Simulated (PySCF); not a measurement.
CH7FOSi2, SMILES C[SiH2]O[SiH2]F. Heavy atoms are numbered as in [SiH2:1]([F:2])[O:3][SiH2:4][CH3:5]. Hydrogens are named by the atom that carries them.

The structure is a stationary point at ωB97X-D3(BJ)/def2-SVP. The structure was generated by enumeration, and PubChem lists no compound with its InChIKey, so it may never have been made. One conformer was computed; it need not be the lowest.

Level of theory: PBE/def2-TZVP run with PySCF.

Atomic charges (e), one atom of each kind:

```
atom          IAO  meta-Löwdin  Mulliken
----------  -----  -----------  --------
Si1 (SiH2)   1.23         1.09      0.51
F2          -0.53   (withheld)     -0.30
O3          -0.85        -0.79     -0.33
Si4 (SiH2)   0.98         0.84      0.33
C5 (CH3)    -0.75   (withheld)     -0.48
H on Si1    -0.16        -0.12     -0.04
H on Si4    -0.13   (withheld)     -0.04
H on C5      0.17   (withheld)      0.15
```

Question: Some entries are withheld; supply them. (An estimate is asked for; the answer gives what the named calculation found.)

Answer: 
- F2, meta-Löwdin: -0.49
- C5 (CH3), meta-Löwdin: -0.62
- H on Si4, meta-Löwdin: -0.10
- H on C5, meta-Löwdin: 0.14

Computed Mayer and Wiberg (Löwdin basis) orders of the bonds:
```
bond    Mayer  Wiberg
------  -----  ------
Si1–F2   1.10    1.71
Si1–O3   1.24    1.65
O3–Si4   1.10    1.50
Si4–C5   1.02    1.26
```
